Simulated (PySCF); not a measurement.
**Dipole moment and polarisability of TiCpF3**

Compound: TiCpF3, C5H5F3Ti (singlet state).
Cartesian coordinates in Å at the PBE0-D3(BJ)/def2-SVP level; atoms count from 1:
```xyz
14
C5H5F3Ti angstrom
Ti    -0.0299    0.0994   -1.2770
C     -1.1885   -0.0628    0.7734
C     -0.3562    1.0793    0.8556
C      0.9876    0.6456    0.7915
C      0.9868   -0.7688    0.6837
C     -0.3558   -1.2056    0.6761
H     -2.2778   -0.0611    0.7450
H     -0.6969    2.1130    0.8879
H      1.8705    1.2833    0.7760
H      1.8684   -1.3977    0.5654
H     -0.6959   -2.2320    0.5458
F      1.5441   -0.0171   -2.0298
F     -0.6877    1.6064   -1.8750
F     -0.9882   -1.1260   -2.0755
```

Level: wB97X-D/def2-SVPD (PySCF), static field, nuclei fixed, core orbitals frozen in the response. The polarisability tensor in these axes (au):

```
x   80.93  0.06  0.25
y    0.06 80.39 -0.48
z    0.25 -0.48 85.49
```

Give the principal values, the mean and the anisotropy Δα = √{½[(α1 − α2)² + (α2 − α3)² + (α1 − α3)²]}.

Principal values 80.33, 80.93 and 85.55 au; mean 82.27 au = 12.19 Å³ = 13.56 × 10⁻⁴⁰ C²·m²/J; Δα = 4.94 au (6 % of the mean).

What is the dipole moment, and where does it point?

(0.08, -0.29, 3.63) D, 3.65 D in size, pointing from the negative to the positive side. Measured along this direction, the outermost atoms are F13, F14 and F12 at the negative end and C5, C6, C4, C3 and 6 more at the positive end.

Rayleigh depolarisation ratio (linearly polarised light, static tensor)?

ρ = 3Δα²/(45ᾱ² + 4Δα²) = 73.3/(304575 + 97.7) = 0.000241.

Directions of the eigenvectors, and the extent of the frame along each?

Largest value along (0.05, -0.09, 0.99), where the nuclei span 2.85 Å; middle along (0.99, 0.14, -0.04), 4.29 Å; least along (-0.13, 0.99, 0.10), 4.32 Å. 

What are the principal values of the traceless quadrupole moment, Θ = ½Σq(3rr − r²1), about the centre of nuclear charge?

-7.01, 3.40, 3.61 D·Å. The values depend on the origin, since the dipole doesn't vanish. The electronic extent ⟨r²⟩ about the same centre is 1085 bohr², a root-mean-square distance of 1.90 Å for the 84 electrons.

Geometry: PBE0-D3(BJ)/def2-SVP; no solvent, vibrations or thermal averaging.

Cost: the TDDFT wB97X-D/def2-SVPD run behind this (14 atoms in its input) took 91 s of wall time on one thread of Arm Neoverse V1, with a peak memory of 1.2 GiB. The host was shared, so the time is rough.
